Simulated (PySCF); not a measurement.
A survey of ²⁹Si NMR shifts

- coordinates at the GFN2-xTB level
- PBE0/pcSseg-1 with gauge-including orbitals
- program: PySCF 2.14.0 with density-fitted response routines
- non-relativistic, no solvent, equivalent nuclei averaged, a single conformation

Shieldings were converted by a linear fit to measured shifts: ²⁹Si: δ = 279.94 − 0.822σ (rms 8.9 ppm, 72 shifts, 25.8 ppm with the 6 outliers that the fit left out vs TMS, solution or neat liquid). Occasional misses reach two or three times the rms, and more in compound classes unlike the fitted ones.

(1) Give the ²⁹Si shifts of `C[C@@H]([SiH3])[C@](C)(C=O)CC#N`, `O[Si@@H]1CC[C@H](OC[SiH3])C1`, `CC(=O)COC[Si@H](C)[SiH3]`, `N[SiH2][SiH2]C(F)(F)C1CCC1`, `COC(=O)O[SiH2][C@@H](C)F`, `F[C@H]1CO[C@H](O[SiH3])OC1`.

(2) Match the shifts -21.3, -34.8, -50.7, -60.6 ppm to `CO[Si](O)(/C=C\F)OC`, `N#CC[C@H]1CC[SiH2]CCO1`, `COCCC(=O)O[SiH2]F`, `CO[SiH2]O/C(=C\F)OC`.

Answers

(1) 
```tsv
compound	environment	δ (ppm)
C[C@@H]([SiH3])[C@](C)(C=O)CC#N	silicon bonded to C, 3 H	-62.5
[OH:1][Si@@H:2]1[CH2:3][CH2:4][C@H:5]([O:6][CH2:7][SiH3:8])[CH2:9]1	Si2: silicon bonded to 2 C, O, H, in a 5-membered ring	2.0
[OH:1][Si@@H:2]1[CH2:3][CH2:4][C@H:5]([O:6][CH2:7][SiH3:8])[CH2:9]1	Si8: silicon bonded to C, 3 H	-66.7
[CH3:1][C:2](=[O:3])[CH2:4][O:5][CH2:6][Si@H:7]([CH3:8])[SiH3:9]	Si7: silicon bonded to 2 C, Si, H	-42.4
[CH3:1][C:2](=[O:3])[CH2:4][O:5][CH2:6][Si@H:7]([CH3:8])[SiH3:9]	Si9: silicon bonded to Si, 3 H	-107.0
[NH2:1][SiH2:2][SiH2:3][C:4]([F:5])([F:6])[CH:7]1[CH2:8][CH2:9][CH2:10]1	Si2: silicon bonded to N, Si, 2 H	-53.6
[NH2:1][SiH2:2][SiH2:3][C:4]([F:5])([F:6])[CH:7]1[CH2:8][CH2:9][CH2:10]1	Si3: silicon bonded to C, Si, 2 H	-73.2
COC(=O)O[SiH2][C@@H](C)F	silicon bonded to C, O, 2 H	-25.4
F[C@H]1CO[C@H](O[SiH3])OC1	silicon bonded to O, 3 H	-38.9
```

(2) -21.3: COCCC(=O)O[SiH2]F (silicon bonded to F, O, 2 H); -34.8: CO[SiH2]O/C(=C\F)OC (silicon bonded to 2 O, 2 H); -50.7: N#CC[C@H]1CC[SiH2]CCO1 (silicon bonded to 2 C, 2 H, in a 7-membered ring); -60.6: CO[Si](O)(/C=C\F)OC (silicon bonded to C, 3 O).

Timing: 10 timed runs behind this (PBE0/pcSseg-1 NMR shielding; inputs of 18 to 23 atoms) took 43 s to 1.8 min of wall time each (median 71 s), on one thread of various Arm Neoverse and Intel Xeon processors. The hosts were shared, so the times are rough.
